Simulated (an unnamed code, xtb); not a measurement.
One start, two levels: Ga2(mu-Cl)2H4 (intended: bonds 4 Cl–Ga, 4 Ga–H), positions of Ga1 and Cl6 exchanged.

```xyz
8

Ga     1.5233    -0.2651    -0.4030
Ga     0.0802    -1.1975     1.1037
Cl    -1.5190     0.2823     0.4246
H      0.2945     2.6375    -0.6698
H     -0.5368     0.8231    -2.5356
Cl    -0.0863     1.1983    -1.1009
H      0.5419    -0.8527     2.5414
H     -0.2979    -2.6259     0.6394
```
Charge 0, spin multiplicity 1.

With GFN2-xTB (xtb 6.7.1) the first stationary point (minimum) lies 191.8 kcal/mol below the start; it ends rearranged (relative to the intended bonds: lost Ga1–Cl3, Ga1–H4, Ga2–Cl6; formed Ga1–Ga2, H4–Cl6); point group C1.

What does PBE-D3(BJ)/def2-TZVP, restricted as run in the unnamed code give from the same start?

A different structure: the first stationary point (minimum of the loosely bound pieces) lies 201.9 kcal/mol below the start; it ends as a complex of Cl2Ga2H2 + H2 (closest contact Ga2···H7 2.5 Å), SMILES [Cl][GaH][GaH][Cl].[H][H]; an H2 unit (H4–H7 0.76 Å) sits side-on at Ga2; point group C1.
Bonds (Å): Ga1–Ga2 2.468, Ga1–H5 1.576, Ga1–Cl6 2.188, Ga2–Cl3 2.185, Ga2–H8 1.574, H4–H7 0.761; angles (°): Ga2–Ga1–H5 135.5, Ga2–Ga1–Cl6 111.6, H5–Ga1–Cl6 112.8, Ga1–Ga2–Cl3 111.5, Ga1–Ga2–H8 134.2, Cl3–Ga2–H8 114.2; closest contact between the pieces: Ga2···H7 2.50. PBE-D3(BJ): Another start of this set ends 16.6 kcal/mol lower at this level (the intended structure, bonds 4 Cl–Ga, 4 Ga–H).
PBE-D3(BJ): Distances between the pieces and their soft modes are only loosely converged. Bonds are judged by distance (1.2 times the sum of covalent radii, 1.32 for bridging hydrogen, 1.5 where pieces are held stiffly; atoms across a flat four-ring of two O, N, S or halogen bridges, and doubly bridged s-block atoms, are not joined).
